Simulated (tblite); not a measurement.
Record of a relaxation.

Compound: C₂H₁₁N₂Si₃ (doublet state).
SMILES with atom numbers: `[CH2:1][Si:2]1([CH3:3])[NH:4][SiH2:5][SiH2:6][NH:7]1` (hydrogens: H8, H9 on C1; H10, H11, H12 on C3; H13 on N4; H14, H15 on Si5; H16, H17 on Si6; H18 on N7)

Computed with GFN2-xTB (tblite), gas phase: L-BFGS steps from a force-field or distance-geometry start until the largest atomic force falls under 0.01 eV/Å. 7 of its 154 geometries are shown.

Step 0: E = -567.8787 eV, largest atomic force 1.894 eV/Å
```
atom  x, y, z in Å  |  force x, y, z in eV/Å
C1     -1.878    1.055    1.239   -1.106   0.689   0.812
Si2    -0.664    0.227    0.201   -1.276   0.285   0.397
C3     -1.474   -0.873   -1.031   -1.149  -0.705  -1.331
N4      0.262    1.485   -0.498    0.543   1.090   0.280
Si5     1.766    0.802   -0.978    1.483  -0.442  -0.517
Si6     1.807   -0.987    0.499    1.791  -0.164  -0.318
N7      0.338   -0.622    1.296   -0.174  -1.426   0.621
H8     -2.667    1.632    0.771    0.142  -0.127   0.528
H9     -1.804    1.005    2.317   -0.346   0.217  -0.310
H10    -2.095   -1.637   -0.538    0.279   0.320  -0.183
H11    -2.152   -0.293   -1.685    0.363  -0.352   0.327
H12    -0.771   -1.390   -1.679   -0.008  -0.004   0.004
H13     0.446    2.147    0.262   -0.272   0.072  -0.666
H14     1.651    0.379   -2.405   -0.032   0.279   0.367
H15     2.808    1.839   -0.757   -0.271  -0.187  -0.202
H16     2.900   -0.970    1.516   -0.378  -0.174  -0.217
H17     1.636   -2.306   -0.143    0.211  -0.002   0.074
H18    -0.118   -1.486    1.603    0.199   0.633   0.333
```

Step 26: E = -568.6899 eV, largest atomic force 0.289 eV/Å
```
atom  x, y, z in Å  |  force x, y, z in eV/Å
C1     -1.974    1.097    1.393    0.001  -0.012   0.009
Si2    -0.759    0.223    0.297   -0.279   0.055   0.052
C3     -1.583   -0.803   -1.089    0.038   0.051   0.064
N4      0.328    1.347   -0.484    0.004   0.036   0.045
Si5     1.884    0.728   -0.943    0.068  -0.011  -0.002
Si6     1.950   -1.084    0.489    0.092   0.065  -0.073
N7      0.360   -0.831    1.121   -0.091   0.093   0.043
H8     -2.792    1.663    0.972    0.145  -0.098   0.031
H9     -1.983    1.044    2.470    0.076  -0.052  -0.155
H10    -2.187   -1.610   -0.676    0.011   0.121  -0.130
H11    -2.206   -0.178   -1.724   -0.026  -0.119   0.060
H12    -0.806   -1.244   -1.711   -0.110   0.011   0.033
H13     0.187    2.333   -0.339   -0.001  -0.102  -0.082
H14     1.784    0.415   -2.387    0.073   0.030   0.095
H15     2.858    1.810   -0.755    0.010   0.026  -0.034
H16     2.850   -1.135    1.652    0.029   0.013  -0.018
H17     2.057   -2.391   -0.189   -0.020  -0.044   0.030
H18     0.025   -1.376    1.894   -0.021  -0.063   0.032
```

Step 51: E = -568.7765 eV, largest atomic force 0.100 eV/Å
```
atom  x, y, z in Å  |  force x, y, z in eV/Å
C1     -1.900    1.026    1.461    0.008   0.006  -0.003
Si2    -0.756    0.202    0.263   -0.001   0.023  -0.016
C3     -1.724   -0.717   -1.100   -0.012  -0.017   0.001
N4      0.379    1.267   -0.526   -0.060   0.017  -0.022
Si5     2.005    0.761   -0.857   -0.058   0.019   0.023
Si6     1.986   -1.050    0.549    0.049  -0.052  -0.007
N7      0.353   -0.850    1.090    0.040  -0.003  -0.010
H8     -2.749    1.599    1.135    0.008   0.007  -0.008
H9     -1.835    0.883    2.524    0.020   0.010  -0.003
H10    -2.349   -1.502   -0.689   -0.060   0.005  -0.040
H11    -2.353   -0.031   -1.658   -0.050  -0.035   0.039
H12    -1.034   -1.171   -1.805    0.002  -0.025   0.009
H13     0.001    2.066   -1.007    0.014   0.016   0.035
H14     2.123    0.449   -2.291    0.052  -0.005  -0.085
H15     2.850    1.933   -0.604    0.075   0.030   0.023
H16     2.859   -1.065    1.730    0.017   0.018   0.065
H17     2.129   -2.384   -0.073    0.004   0.023  -0.008
H18     0.005   -1.411    1.846   -0.051  -0.038   0.009
```

Step 76: E = -568.8265 eV, largest atomic force 0.086 eV/Å
```
atom  x, y, z in Å  |  force x, y, z in eV/Å
C1     -1.727    1.063    1.406    0.011   0.012  -0.025
Si2    -0.757    0.137    0.127   -0.008  -0.061  -0.023
C3     -1.958   -0.761   -1.051   -0.025   0.034  -0.008
N4      0.376    1.131   -0.754   -0.031  -0.002   0.044
Si5     2.089    0.832   -0.773   -0.060   0.011   0.057
Si6     2.039   -1.001    0.616    0.024   0.054  -0.030
N7      0.327   -0.997    0.879    0.062   0.011  -0.023
H8     -2.600    1.638    1.155    0.009   0.002   0.034
H9     -1.505    0.999    2.455   -0.006   0.046   0.022
H10    -2.580   -1.459   -0.498    0.054  -0.029  -0.060
H11    -2.625   -0.054   -1.533   -0.002   0.037  -0.025
H12    -1.431   -1.304   -1.830   -0.028  -0.005   0.069
H13     0.003    1.968   -1.173    0.064  -0.051  -0.024
H14     2.494    0.656   -2.179   -0.003  -0.023  -0.016
H15     2.790    2.044   -0.307   -0.034  -0.016   0.010
H16     2.712   -0.883    1.925   -0.017  -0.024  -0.035
H17     2.433   -2.307    0.050   -0.009   0.033   0.028
H18    -0.086   -1.694    1.474   -0.001  -0.028   0.006
```

Step 102: E = -568.8473 eV, largest atomic force 0.041 eV/Å
```
atom  x, y, z in Å  |  force x, y, z in eV/Å
C1     -1.570    1.073    1.404   -0.003  -0.003   0.008
Si2    -0.764    0.049    0.082   -0.005   0.006   0.001
C3     -2.083   -0.729   -1.041   -0.003  -0.003   0.005
N4      0.356    0.987   -0.873    0.011  -0.020   0.012
Si5     2.078    0.882   -0.679    0.006   0.008   0.024
Si6     2.054   -0.967    0.680    0.000   0.001  -0.020
N7      0.329   -1.126    0.754   -0.025  -0.011  -0.003
H8     -2.471    1.634    1.226   -0.007  -0.010   0.002
H9     -1.174    1.170    2.400    0.029   0.002  -0.017
H10    -2.720   -1.407   -0.483    0.001  -0.006   0.002
H11    -2.718    0.043   -1.462   -0.004  -0.003  -0.008
H12    -1.641   -1.283   -1.863    0.010  -0.003  -0.001
H13    -0.032    1.703   -1.462   -0.012   0.036  -0.015
H14     2.655    0.781   -2.030    0.004  -0.008  -0.016
H15     2.578    2.148   -0.113    0.004  -0.002   0.008
H16     2.580   -0.822    2.049   -0.001   0.008   0.009
H17     2.613   -2.226    0.156   -0.015  -0.002   0.004
H18    -0.078   -1.903    1.245    0.012   0.010   0.004
```

Step 128: E = -568.8548 eV, largest atomic force 0.062 eV/Å
```
atom  x, y, z in Å  |  force x, y, z in eV/Å
C1     -1.520    1.087    1.402   -0.022   0.006   0.034
Si2    -0.779    0.055    0.052    0.023  -0.017  -0.004
C3     -2.096   -0.740   -1.056   -0.002   0.005  -0.015
N4      0.352    0.984   -0.900   -0.020   0.030  -0.015
Si5     2.068    0.889   -0.659    0.003  -0.061   0.008
Si6     2.031   -0.969    0.689   -0.006   0.048   0.010
N7      0.306   -1.139    0.709   -0.005  -0.043   0.020
H8     -2.532    1.454    1.395    0.014  -0.025  -0.020
H9     -0.944    1.380    2.263   -0.006   0.015  -0.007
H10    -2.724   -1.416   -0.486    0.001   0.014  -0.012
H11    -2.737    0.017   -1.494   -0.013   0.003   0.016
H12    -1.647   -1.302   -1.868   -0.002  -0.007   0.015
H13    -0.025    1.717   -1.478    0.007  -0.023   0.012
H14     2.677    0.797   -1.996    0.011   0.016  -0.001
H15     2.537    2.148   -0.055    0.029   0.030  -0.002
H16     2.524   -0.811    2.072   -0.017   0.006  -0.011
H17     2.609   -2.231    0.199   -0.011  -0.013  -0.020
H18    -0.109   -1.915    1.199    0.017   0.016  -0.007
```

Step 153: E = -568.8599 eV, largest atomic force 0.009 eV/Å
```
atom  x, y, z in Å  |  force x, y, z in eV/Å
C1     -1.552    1.074    1.402   -0.006   0.003   0.002
Si2    -0.772    0.063    0.057    0.005   0.000  -0.005
C3     -2.088   -0.722   -1.059   -0.003  -0.001  -0.001
N4      0.366    1.007   -0.869    0.005  -0.003   0.005
Si5     2.085    0.879   -0.665   -0.005  -0.002  -0.003
Si6     2.035   -0.975    0.685    0.001   0.003   0.001
N7      0.308   -1.137    0.714    0.004  -0.003   0.003
H8     -2.615    1.212    1.494    0.005  -0.001   0.002
H9     -0.966    1.572    2.155   -0.004   0.002   0.000
H10    -2.723   -1.393   -0.490   -0.001   0.000   0.004
H11    -2.724    0.040   -1.496    0.002   0.001  -0.003
H12    -1.644   -1.291   -1.869    0.004   0.004   0.002
H13    -0.007    1.735   -1.453   -0.006   0.003   0.000
H14     2.673    0.772   -2.011    0.007   0.000  -0.006
H15     2.603    2.133   -0.085   -0.005  -0.003   0.001
H16     2.531   -0.827    2.066   -0.003   0.002  -0.002
H17     2.590   -2.242    0.179   -0.002  -0.002   0.000
H18    -0.107   -1.893    1.232    0.001  -0.003  -0.002
```

Problem. Summarise the path.

Solution. The energy falls by 94.67 kJ/mol from step 0 to step 153; nine tenths of that is first reached at step 43. It falls at every step. The largest force goes from 1.894 to 0.009 eV/Å. Among the bonds C1–Si2 changes most (a near tie, within 0.001 Å, with another), from 1.798 to 1.855 Å; the atoms move by 0.829 Å rms after alignment.

The cost below is that of the whole relaxation. The run took 1.3 s wall on one thread, Arm Neoverse V2 (aarch64), no GPU, shared host.
